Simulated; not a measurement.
A search over several starts for the lowest SCF solution of Co(PH2)(CO)4 (C4H2CoO4P) at the given spin, in a small basis.

```yaml
crystal:
  periodic: [false, false, false]
  atoms:
    - {symbol: Co, position_ang: [0.081679, -0.140360, -0.369632]}
    - {symbol: P, position_ang: [0.046477, -0.136078, 2.018876]}
    - {symbol: H, position_ang: [0.472487, 1.212533, 2.245601]}
    - {symbol: H, position_ang: [-1.326545, 0.216494, 2.223615]}
    - {symbol: C, position_ang: [0.058602, -0.061880, -2.138513]}
    - {symbol: O, position_ang: [0.042840, -0.008794, -3.283231]}
    - {symbol: C, position_ang: [1.860498, -0.178960, -0.180311]}
    - {symbol: O, position_ang: [2.999933, -0.195998, -0.046508]}
    - {symbol: C, position_ang: [-0.810117, 1.375428, -0.136744]}
    - {symbol: O, position_ang: [-1.389295, 2.361448, -0.013294]}
    - {symbol: C, position_ang: [-0.749911, -1.717938, -0.215463]}
    - {symbol: O, position_ang: [-1.286638, -2.725895, -0.104408]}
basis:
  gaussian: {orbitals: def2-SVP}
magnetization: {spin_polarized: true, initial_magnetization: 0}
hamiltonian: {xc: pbe0, dispersion: d4}
output: {orbitals: {seedname: orbitals}}
```

```sh
$ dft run in.yaml --threads 2 --pin off --events-out ev --progress --plain --max-ram 32768MiB --backend cpu
```

It prints (some lines left out):

```
Functional definition: PBE0
1690 factors; integrals over basis functions are off by at most 1.1e-3 eV
mean field evaluation 1: about -59231.5947 eV, gradient 6.5e1 eV
mean field evaluation 2: about -58881.5748 eV, gradient 2.6e2 eV
mean field evaluation 4: about -59222.6698 eV, gradient 8.9e1 eV
mean field evaluation 8: about -59244.9213 eV, gradient 2.7e-2 eV
mean field -59244.92137283 eV, -2177.2107028013 hartree, gradient 6.8e-5 eV, S^2 0.000000; 1 other end points of the search recorded, 0 dependent functions left out
reference -59244.92139974 eV, -2177.2107037905 hartree; 50, 50 occupied and 121, 121 virtual orbitals, 1690 factors
Total energy: -59245.30315660 eV, -2177.2247330962 hartree
```

Hardware: 2 threads of AMD EPYC 7R13 on a shared host. Wall time 14 s, peak host memory 0.87 GiB.
